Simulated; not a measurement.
Reactions of `OC([SiH3])(S)S`.

Gas-phase electronic energies from the program, PBE0-D4/def2-TZVP geometries. CBS: MP2 limit from def2 TZ/QZ plus the TZ coupled-cluster correction, frozen cores. This one scheme is used for every species. Functionals use def2-TZVPP. For Sc outer-core shells are correlated without core-valence functions, which leaves a few kJ/mol of doubt a bond. Scalar relativity is left out up to krypton. Each species was taken in one conformer, which may not be the lowest.

```csv
reaction,B2PLYP (eV),CCSD(T)/CBS(def2) (eV)
`OC([SiH3])(S)S` + `[OH][Sc]([OH])[OH]` → `[OH][Sc]([OH])[O][SiH3]` + `OC(S)S`,-1.50,-1.43
`OC([SiH3])(S)S` + `C[SiH](O)F` → `O[SiH](F)C[SiH3]` + `OC(S)S`,-0.28,-0.25
`OC([SiH3])(S)S` + `F[CH2][AlH][SiH3]` → `F[CH2][Al]([SiH3])[SiH3]` + `OC(S)S`,-0.37,-0.33
`OC([SiH3])(S)S` + `F[SiH2]P` → `F[SiH2]P[SiH3]` + `OC(S)S`,-0.54,-0.52
`OC([SiH3])(S)S` + H₂O → `OC(O)(S)S` + SiH₄,0.21,0.35
`OC([SiH3])(S)S` + `[CH3][Al]([OH])[F]` → `[OH][Al]([F])[CH2][SiH3]` + `OC(S)S`,-0.34,-0.31
`OC([SiH3])(S)S` + `C[O][AlH][SH]` → `C[O][AlH][S][SiH3]` + `OC(S)S`,-0.88,-0.86
```

Largest T1 diagnostic: 0.016, for `[OH][Sc]([OH])[OH]`.

Wall times of runs on species here (3 to 13 atoms): PBE0-D4/def2-TZVPP single point (17 runs), 0.2 to 6 s each; PBE0-D4/def2-TZVP vibrational analysis (13 runs), 0.8 s to 3.6 min each. They ran on 2 to 4 threads of various Arm Neoverse and Intel Xeon processors (where recorded). Some hosts were shared with other jobs. The program was a development build.
